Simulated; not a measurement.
Program: an electronic-structure code. Geometries: PBE0-D4/def2-TZVP. ΔE: electronic, gas phase. CBS: MP2 limit from def2 TZ/QZ plus the TZ coupled-cluster correction, frozen cores. This one scheme is used for every species. def2 core potentials past Kr. For Ga, Sb outer-core shells are correlated without core-valence functions, which leaves a few kJ/mol of doubt a bond. Scalar relativity is left out up to krypton.

`N#C[SiH2][GaH2]` + `[OH][SbH2]` → `[GaH2][O][SbH2]` + `N#C[SiH3]`  (cleavage of the Ga–Si bond)

```tsv
species	MP2/def2-SVP energy (Eh)
`N#C[SiH2][GaH2]`	-2306.98383
`[OH][SbH2]`	-316.09247
`[GaH2][O][SbH2]`	-2239.90732
`N#C[SiH3]`	-383.20310
```

**Question.** Work out ΔE.

**Answer.** ΔE = (-2239.90732) + (-383.20310) − (-2306.98383) − (-316.09247) = -0.03412 Eh = -21.4 kcal/mol. CCSD(T)/CBS gives -15.2 kcal/mol.

**Question.** What do rigid-rotor, harmonic-oscillator terms from PBE0-D4/def2-TZVP frequencies (298.15 K, 1 bar) make of the CCSD(T)/CBS value? (Best estimate.)

**Answer.** The calculation gave: ΔZPE = -1.1 kcal/mol, ΔH = -16.6 kcal/mol, ΔS = -20 J/(mol·K), ΔG = -15.1 kcal/mol. Modes under 50 cm⁻¹ make the entropy rough.

Largest T1 diagnostic among the species: 0.016.

At CCSD(T), def2-SVP lies −4.6 kcal/mol from the extrapolated value and def2-TZVPP −0.7 kcal/mol. Leaving LDA and LC-ωPBE aside and taking each functional with its dispersion term where it has one, the values, not all of them listed here, spread over 5.4 kcal/mol, from B2PLYP to PBE-D4. LDA lies −0.9 kcal/mol from PBE without D4.

Wall times of runs on species here (5 to 8 atoms): PBE-D4/def2-TZVPP single point (4 runs), 0.7 to 3.7 s each; LC-wPBE/def2-TZVPP single point (4 runs), 0.75 to 4 s each; CCSD(T)/def2-TZVPP single point (4 runs), 4.8 s to 2.2 min each; PBE0-D4/def2-TZVP vibrational analysis (4 runs), 17 s to 2.8 min each. They ran on 2 to 4 threads of various Arm Neoverse and Intel Xeon processors. The hosts were shared, and the program was a development build.
